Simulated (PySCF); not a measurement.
Predicted microwave data (PBE0/pcSseg-1 in PySCF (dipole) on a GFN2-xTB geometry, gas phase) for one isomer of C8H9ClOS:

* Rotational constants: A = 1388, B = 635.9, C = 439.7 MHz
* Dipole components: |μa| = 5.59 D, |μb| = 0.42 D, |μc| = 0.04 D
* Inertial defect: -9.51 u·Å²
* κ: -0.59

Question: Which structure is it? (One computed conformer of each.)
A. `[CH3:1][CH:2]([CH3:3])[c:4]1[cH:5][cH:6][c:7]([C:8](=[O:9])[Cl:10])[s:11]1` with C1–C2–C4–C5 63°, C6–C7–C8–O9 0°
B. `[CH3:1][c:2]1[s:3][c:4]([C:5](=[O:6])[Cl:7])[c:8]([CH3:9])[c:10]1[CH3:11]` with S3–C4–C5–O6 179°
C. `[CH3:1][CH:2]([CH3:3])[c:4]1[cH:5][cH:6][s:7][c:8]1[C:9](=[O:10])[Cl:11]` with C1–C2–C4–C5 91°, S7–C8–C9–O10 -179°
D. `[CH3:1][CH:2]([CH3:3])[c:4]1[cH:5][s:6][c:7]([C:8](=[O:9])[Cl:10])[cH:11]1` with C1–C2–C4–C5 119°, S6–C7–C8–O9 0°

Answer: B. It is Cc1sc(C(=O)Cl)c(C)c1C, an asymmetric top. The candidates at the same level (rigid rotor, commonest isotopes):

| SMILES | A (MHz) | B (MHz) | C (MHz) | μa (D) | μb (D) | μc (D) | Δ (u·Å²) | point group | rotor |
| --- | --- | --- | --- | --- | --- | --- | --- | --- | --- |
| Cc1sc(C(=O)Cl)c(C)c1C | 1388 | 635.9 | 439.7 | 5.59 | 0.42 | 0.04 | -9.51 | near Cs | asymmetric top |
| CC(C)c1ccc(C(=O)Cl)s1 | 2050 | 437.5 | 390.7 | 5.43 | 0.04 | 0.00 | -108.15 | – | near-prolate asymmetric top |
| CC(C)c1csc(C(=O)Cl)c1 | 1270 | 533.4 | 408.5 | 5.11 | 0.21 | 0.00 | -108.22 | Cs | asymmetric top |
| CC(C)c1ccsc1C(=O)Cl | 1213 | 684.3 | 472.8 | 3.02 | 2.99 | 0.18 | -86.38 | C1 | asymmetric top |

`CC(C)c1ccc(C(=O)Cl)s1` has A 48 % too high; `CC(C)c1csc(C(=O)Cl)c1` has B 16 % too low; `CC(C)c1ccsc1C(=O)Cl` has A 13 % too low. No structure here is proved a minimum.

Run times: 4 timed runs behind this (PBE0/pcSseg-1 NMR shielding; inputs of 20 atoms) took 53 to 87 s of wall time each, on one thread of various Arm Neoverse and Intel Xeon processors (where recorded). Some hosts were shared with other jobs.
